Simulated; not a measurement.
The gradient vanishes at this geometry of PH4.

```xyz
5

P      0.0001     0.0000    -0.3103
H      0.0001     0.0000     1.1224
H      1.5074     0.0000    -0.2707
H     -0.7539     1.3050    -0.2708
H     -0.7539    -1.3050    -0.2708
```
Charge 0, spin multiplicity 2.

**Question.** A frequency calculation with PBE/def2-TZVP, unrestricted follows. What does it show?

**Answer.** Saddle of order 2, 762i, 760i cm⁻¹. Harmonic wavenumbers (cm⁻¹): 762i, 760i, 864, 1202, 1202, 1702 (the lowest ones). The lowest imaginary mode moves mainly H3, H4, H5. Stepping along it and relaxing lowers the energy by 12.9 kcal/mol: the bonds are kept, in a shape that is four-coordinate with largest angles of 172° and 99° (that point against this one: H–P 1.42/1.54 against 1.43/1.51 Å; sorted bond angles differing by up to 52°), and the point group is then C2v (minimum). At the final point <S²> = 0.76.
